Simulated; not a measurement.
All-electron atom: Sc17+ in [He] 2s1 3s1 (not the ground configuration). Calculated with a radial shooting solver on a logarithmic mesh with Libxc functionals: Dirac Kohn-Sham, PBE, spin-unpolarised, spherical densities, point nucleus.

Spin-orbit splittings of the eigenvalues, e(l+1/2) - e(l-1/2), with zeta = 2 splitting/(2l+1) and mean radii in bohr:

\begin{tabular}{lrrrrr}
shell & occ. & splitting (eV) & zeta (eV) & <r> j=l-1/2 & <r> j=l+1/2 \\ \hline
2p & 0 & 6.810 & 4.540 & 0.2578 & 0.2598 \\
3d & 0 & 0.5361 & 0.2144 & 0.5714 & 0.5724 \\
4f & 0 & 0.1007 & 0.02876 & 0.9998 & 1.000 \\
\end{tabular}

Timing: the calculation behind this took 0.07 s of wall time on one thread (processor not recorded).
